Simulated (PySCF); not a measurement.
## Computed properties of Al(F)2(Cl)(SH2) (AlClF2H2S), SMILES S.[F][Al]([F])[Cl] (of its parts, which are bonded in the computed structure), neutral, multiplicity 1

Al(F)2(Cl)(SH2) (AlClF2H2S), SMILES S.[F][Al]([F])[Cl] (of its parts, which are bonded in the computed structure), neutral, multiplicity 1. The structure is a stationary point at PBE0-D3(BJ)/def2-SVP. The structure was generated by enumeration; whether it is a known compound was not checked. Other conformers were not sampled. All values are computed for the isolated molecule unless a solvent is named; none is compared with measurement here.

**Structure.** All 15 harmonic modes at PBE0-D3(BJ)/def2-SVP (PySCF) are real, so it is a minimum.

**Vibrations.** The strongest infrared lines (harmonic, unscaled, degenerate partners summed) lie at 317 cm⁻¹ (153 km/mol, Al 71 %, F 16 %, S 9 %), 813 cm⁻¹ (140 km/mol, F 55 %, Al 42 %), 938 cm⁻¹ (116 km/mol, Al 52 %, F 48 %). The softest mode is at 59 cm⁻¹ and the zero-point energy is 15.7 kcal/mol.

**Electronic structure.** B3LYP/def2-TZVP (PySCF) places the frontier levels at -8.86 and -1.44 eV, a gap of 7.42 eV, and gives a dipole moment of 4.72 D and a mean polarisability of 51.7 bohr³. PBE/def2-TZVP (PySCF) at the same geometry gives -7.69 and -2.16 eV, so its gap is 1.89 eV narrower. An orbital gap is neither the optical nor the fundamental gap.

**Excitations.** TDA-ωB97X/def2-SVPD (PySCF) has S1 at 7.22 eV (172 nm, f = 0.000, dark); the most intense of the 10 singlets computed lies at 9.17 eV (f = 0.15). T1 (TDA) is at 6.77 eV, 0.45 eV under S1. TDA-PBE/def2-SVPD (PySCF) puts S1 at 5.80 eV. No vertical singlet excitation falls in the visible range (under 3.1 eV).

**NMR.** GIAO shifts at KT2/pcSseg-1 (PySCF) (non-relativistic, atoms alike by connectivity averaged): ¹H at 3.2 ppm against TMS; ¹⁹F at -188.4 ppm against CFCl3. Without spin–orbit terms, shifts of atoms bonded to Cl or Br come out too high.
